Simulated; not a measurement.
All-electron atom: the rhenium ion Re3+ in [Kr] 4d10 4f14 5s1 5p6 5d4 6d1 (not the ground configuration). All-electron calculation, scalar-relativistic Kohn-Sham, exchange-only LDA, spin-polarised, spherical densities, point nucleus; open shells are filled with parallel spins first (spin-orbit coupling, left out, can overturn this in heavy ions). Program: a radial shooting solver on a logarithmic mesh with Libxc functionals.

X-ray form factor f0, the Fourier transform of the density (f0(0) = 72):

sin(theta)/lambda (1/angstrom),f0 (electrons)
0.05,71.103
0.1,68.881
0.15,66.055
0.2,62.924
0.25,59.594
0.3,56.210
0.4,49.831
0.5,44.322
0.6,39.628
0.8,32.002
1,26.144
1.25,20.970
1.5,17.697
2,13.991

Timing: the calculation behind this needed 0.33 s of wall time on one thread (processor not recorded).
